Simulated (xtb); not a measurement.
F4MoO (SMILES [O]=[Mo]([F])([F])([F])[F]), singlet, at a GFN2-xTB geometry (such geometries of metal compounds can be far from the true shape), atoms displaced at random by about 0.06 Å a coordinate; GFN2-xTB (xtb 6.7.1).

This input is right and runs as meant.

Input for xtb:
```
$ xtb mol.xyz --gfn 2 --chrg 0 --uhf 0 --opt --json

# file mol.xyz
6

Mo     0.01842376    -0.08513390     0.02965044
O      1.12958870    -0.52713638     1.04246597
F     -1.14507393     0.57383710    -1.10337472
F      0.05200777     1.54717675     0.73831689
F      1.03197586    -0.26596495    -1.52325649
F     -1.22924418    -1.11072512     0.44005858
```

It converges to -25.25442 Eh.

Edit:
```diff
-$ xtb mol.xyz --gfn 2 --chrg 0 --uhf 0 --opt --json
+$ xtb mol.xyz --gfn 2 --chrg 0 --uhf 0 --opt --alpb ethr --json
```

Q: Predict the outcome of the edited job.

A: The solvent name is misspelt. The program stops before any SCF cycle: `-1- solv_model_loadInternalParam: solvent: 'ethr' is not parametrized`.

Edit:
```diff
-$ xtb mol.xyz --gfn 2 --chrg 0 --uhf 0 --opt --json
+$ xtb mol.xyz --gfn 3 --chrg 0 --uhf 0 --opt --json
```

Q: What happens when this is run?

A: --gfn 3 names no method. The program accepts it and gives the same energy as the correct input, -25.25442 Eh, so here the slip does no harm.

Edit:
```diff
-$ xtb mol.xyz --gfn 2 --chrg 0 --uhf 0 --opt --json
+$ xtb mol.xyz --gfn 2 --chrg 0 --uhf 0 --opt --charge=0 --json
```

Q: What does the program do after this edit?

A: An option is misspelt. The program ignores the option; the run is otherwise unchanged.
